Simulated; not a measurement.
The numbers below are computed, except where a source is named.
All-electron atom: the uranium ion U3+ in [Hg] 5f3 6p5 7s1 (not the ground configuration). Code: a radial shooting solver on a logarithmic mesh with Libxc functionals. Model: Dirac Kohn-Sham, XLYP, spin-unpolarised, spherical densities, finite nucleus; open shells fill j = l - 1/2 first; Fermi nuclear charge, rms radius 5.8571 fm.

Normalised radial functions P(r) = r R(r) (large component), r in bohr:

r,6p1/2,5f7/2
0.0008664,0.0095,0.0000
0.001184,0.0126,0.0000
0.001617,0.0170,0.0000
0.002209,0.0231,0.0000
0.003018,0.0316,0.0000
0.004123,0.0437,0.0000
0.005632,0.0606,0.0000
0.007695,0.0833,0.0000
0.01051,0.1119,0.0001
0.01436,0.1439,0.0004
0.01962,0.1706,0.0012
0.0268,0.1749,0.0035
0.03662,0.1314,0.0097
0.05003,0.0212,0.0254
0.06834,-0.1353,0.0609
0.09337,-0.2425,0.1308
0.1276,-0.1625,0.2426
0.1743,0.1211,0.3717
0.2381,0.3416,0.4369
0.3252,0.1522,0.3257
0.4443,-0.3330,-0.0079
0.607,-0.4857,-0.4576
0.8293,0.0315,-0.8051
1.133,0.7247,-0.8921
1.548,0.9338,-0.7415
2.114,0.6286,-0.4794
2.889,0.2429,-0.2355
3.946,0.0499,-0.0807
5.391,0.0046,-0.0167
7.365,0.0001,-0.0016
10.06,0.0000,-0.0001

6p1/2: eigenvalue -55.431 eV, 4 radial nodes at r = 0.0523, 0.155, 0.360, 0.818 bohr, <r> = 1.62 bohr, 90 % of the charge inside 2.31 bohr. 5f7/2 (empty): eigenvalue -28.448 eV, 1 radial node at r = 0.442 bohr, <r> = 1.40 bohr, 90 % of the charge inside 2.23 bohr.

The calculation behind this took 0.27 s on one thread (processor not recorded).
